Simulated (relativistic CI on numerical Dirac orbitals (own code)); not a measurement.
Slater and spin-orbit integrals, Fr LIV

Calculated at this level of theory: Dirac-Coulomb-Breit CI, orbitals from a KLI potential per configuration, a model potential for QED, unscaled Slater integrals (own radial code, finite nucleus).

Slater integrals F^k, G^k are unscaled and averaged over j, outside the closed core [Ar] 3d10; ζ comes from projecting the Hamiltonian with its Breit term on Σ l·s of the shell.

- 4s²4p⁴: F^2(4p,4p) = 310400, ζ(4p) = 1.2187e+06 cm⁻¹; <r>(4p) = 0.325, <r^2>(4p) = 0.1199 (bohr units).
- 4s4p⁵: G^1(4s,4p) = 406220, ζ(4p) = 1.2181e+06 cm⁻¹; <r>(4s) = 0.3146, <r^2>(4s) = 0.1116, <r>(4p) = 0.325, <r^2>(4p) = 0.1199 (bohr units).
- 4s²4p³4d: F^2(4p,4p) = 310350, ζ(4p) = 1.2199e+06, F^2(4p,4d) = 307060, G^1(4p,4d) = 376430, G^3(4p,4d) = 242250, ζ(4d) = 151280 cm⁻¹; <r>(4p) = 0.325, <r^2>(4p) = 0.1199, <r>(4d) = 0.3223, <r^2>(4d) = 0.1189 (bohr units).

Averages of the first 10 configurations, taken without configuration mixing, which lowers the lowest level and can move excited configurations by several eV; other configurations of the list can lie among them:

| Configuration | Parity | States | Average energy above the lowest level (eV) |
| --- | --- | --- | --- |
| 4s²4p⁴ | even | 15 | 155.1 |
| 4s4p⁵ | odd | 12 | 453.9 |
| 4s²4p³4d | odd | 200 | 466.0 |
| 4p⁶ | even | 1 | 766.6 |
| 4s²4p³4f | even | 280 | 725.7 |
| 4s4p⁴4d | even | 300 | 758.7 |
| 4s4p⁴4f | odd | 420 | 1018.7 |
| 4s²4p²4d4f | odd | 2100 | 1037.6 |
| 4p⁵4d | odd | 60 | 1065.4 |
| 4s4p³4d² | odd | 1800 | 1067.6 |

Cost: the run behind this took 4.3 s of wall time on one thread of Arm Neoverse N1. The host was shared with other jobs, which can slow a run.
